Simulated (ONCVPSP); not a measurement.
# What one change does to a pseudopotential (Am (Z = 95), ONCV)

```
Element                 : Am
Generator               : ONCVPSP 4.0.1
Type                    : optimised norm-conserving Vanderbilt (ONCV)
Functional              : PBE
Relativity              : scalar-relativistic
Frozen core             : [Xe] 4f14
Valence charge          : 27
Reference configuration : 5d10 5f7 6s2 6p6 7s1.5 7p0.5
Partial waves           : 6s+7s: rc 1.75 bohr, ncon 3, nbas 7, qcut 5.3 1/bohr, 2 projectors; 6p+7p: rc 3.40 bohr, ncon 4, nbas 9, qcut 3.5 1/bohr, 2 projectors; 5d: rc 1.40 bohr, ncon 4, nbas 9, qcut 13.1 1/bohr, 2 projectors, debl 2.6 Ha; 5f: rc 1.45 bohr, ncon 4, nbas 9, qcut 11 1/bohr, 2 projectors, debl 3.1 Ha
Local potential         : polynomial inside 1.10 bohr (lpopt 4, dvloc0 -1 Ha)
Core correction         : none
```

In the d channel the program set the typed energies aside and used -4.115, 0.250 Ha.

Change: s: qcut 4.8; p: qcut 3.2; d: qcut 12; f: qcut 10.

Cutoffs: the cutoffs (Ha) at which the residual kinetic energy of the hardest occupied pseudo-wave falls to 1 and 0.1 mHa per electron; they do not see the model core or the augmentation charge, which bear on the density cutoff. Errors are all-electron minus pseudo energies relative to the spin-unpolarised reference configuration.

Q: What does the change do?

A: The potential gets neither clearly harder nor softer (53 Ha and 61 Ha → 50 Ha and 58 Ha); the bound ghosts move from s to p, s; of the 4 tests that both files solve, the error grows in 2 and shrinks in 0 by more than 15 % and 0.3 meV (median size 7.4 → 9.2 meV).

| quantity | base | changed |
| --- | --- | --- |
| cutoff, loose | 53 Ha | 50 Ha |
| cutoff, tight | 61 Ha | 58 Ha |
| loose cutoff by channel | s 13 Ha, p 4.7 Ha, d 53 Ha, f 50 Ha | s 12 Ha, p 4.4 Ha, d 50 Ha, f 45 Ha |
| bound ghosts | s | s, p |
| GHOST(+) flags under 300 eV | none | none |
| error for 5d10 5f7 6s2 6p6 7s2 7p0, meV [ΔE -1.50 eV] | +0.8 | +0.7 |
| error for 5d10 5f7 6s2 6p6 7s1 7p0, meV [ΔE 4.89 eV] | -4.2 | -4.7 |
| error for 5d10 5f7 6s2 6p6 7s0 7p0, meV [ΔE 16.77 eV] | -20 | -27 |
| error for 5d10 5f7 6s2 6p6 7s0 7p1, meV [ΔE 8.90 eV] | -11 | -14 |
| s: phases at 1.78 bohr within 0.05 rad from the reference energy up to (Ha; the scan ends near 5) | to the end of the scan | to the end of the scan |
| p: phases at 3.45 bohr within 0.05 rad from the reference energy up to (Ha; the scan ends near 5) | 2.3 | 2.2 |
| d: phases at 1.42 bohr within 0.05 rad from the reference energy up to (Ha; the scan ends near 5) | to the end of the scan | to the end of the scan |
| f: phases at 1.47 bohr within 0.05 rad from the reference energy up to (Ha; the scan ends near 5) | to the end of the scan | to the end of the scan |

 A true bound ghost makes a file unfit for plane-wave use even where its test errors are small: the radial tests pick states by their node count and pass the ghost by.

The phases are scanned on a grid, which can step over a narrow ghost, so a range of agreement may be shorter than given.

Run times: two timed runs behind this needed 9.3 s of wall time each, on one thread (processor not recorded).
